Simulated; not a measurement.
Species: Ra27+. Configuration: [Kr] 4d10 4f14 5s1 (the NIST ground configuration). Method: scalar-relativistic Kohn-Sham, SCAN, spin-polarised, spherical densities, finite nucleus; open shells are filled with parallel spins first (spin-orbit coupling, left out, can overturn this in heavy ions); meta-GGA in the generalised Kohn-Sham scheme; Fermi nuclear charge, rms radius 5.7211 fm; computed with a radial shooting solver on a logarithmic mesh with Libxc functionals.

Normalised radial functions P(r) = r R(r), r in bohr:

| r | 4d up | 4d down | 5s up |
|---|---|---|---|
| 0.0005693 | 0.0000 | 0.0000 | 0.0956 |
| 0.0008425 | 0.0000 | 0.0000 | 0.1257 |
| 0.001237 | 0.0001 | 0.0001 | 0.1619 |
| 0.001831 | 0.0002 | 0.0002 | 0.2048 |
| 0.002709 | 0.0007 | 0.0007 | 0.2500 |
| 0.004009 | 0.0019 | 0.0019 | 0.2884 |
| 0.005886 | 0.0051 | 0.0051 | 0.3021 |
| 0.008711 | 0.0141 | 0.0141 | 0.2634 |
| 0.01289 | 0.0380 | 0.0381 | 0.1377 |
| 0.01893 | 0.0958 | 0.0959 | -0.0835 |
| 0.02801 | 0.2283 | 0.2285 | -0.3475 |
| 0.04146 | 0.4832 | 0.4835 | -0.4529 |
| 0.06135 | 0.8508 | 0.8514 | -0.1486 |
| 0.09007 | 1.1043 | 1.1050 | 0.4502 |
| 0.1333 | 0.7546 | 0.7550 | 0.5726 |
| 0.1973 | -0.4709 | -0.4712 | -0.3487 |
| 0.2896 | -1.6736 | -1.6745 | -0.8966 |
| 0.4286 | -1.6355 | -1.6367 | 0.3525 |
| 0.6344 | -0.6932 | -0.6902 | 1.5230 |
| 0.9388 | -0.1083 | -0.1060 | 0.8498 |
| 1.378 | -0.0044 | -0.0042 | 0.1202 |
| 2.04 | 0.0000 | 0.0000 | 0.0027 |

4d up: eigenvalue -1285.7 eV, 1 radial node at r = 0.174 bohr, <r> = 0.376 bohr, 90 % of the charge inside 0.555 bohr. 4d down: eigenvalue -1285.0 eV, 1 radial node at r = 0.174 bohr, <r> = 0.376 bohr, 90 % of the charge inside 0.554 bohr. 5s up: eigenvalue -867.92 eV, 4 radial nodes at r = 0.0166, 0.0679, 0.175, 0.396 bohr, <r> = 0.665 bohr, 90 % of the charge inside 0.926 bohr.

Empty levels of this run are not shown, since the potential may be unsettled where no density lies.

Run time: the run behind this took 0.19 s (wall time) on one thread (processor not recorded).
